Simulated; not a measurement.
The gradient vanishes at this geometry of Ta(O)F3 (point group Cs).

```xyz
5

Ta     0.0458    -0.0848    -0.0586
O     -0.9986     1.5206     0.2697
F      1.1396    -1.3071     0.8762
F     -1.5487    -1.0812    -0.1689
F      1.3619     0.9524    -0.9183
```
Charge 0, spin multiplicity 3.

Task: Is this stationary point a minimum or a saddle point for PBE/def2-TZVP with def2 ECPs, unrestricted as run? Give the evidence from the Hessian.

Result: Minimum. Modes (cm⁻¹): 88, 118, 143, 155, 184, 605, 640, 646, 676. At this point <S²> = 2.00. Spin–orbit coupling is left out, which matters for heavy atoms. The multiplicity was held at 3; other spin states were not compared, and one may lie lower.
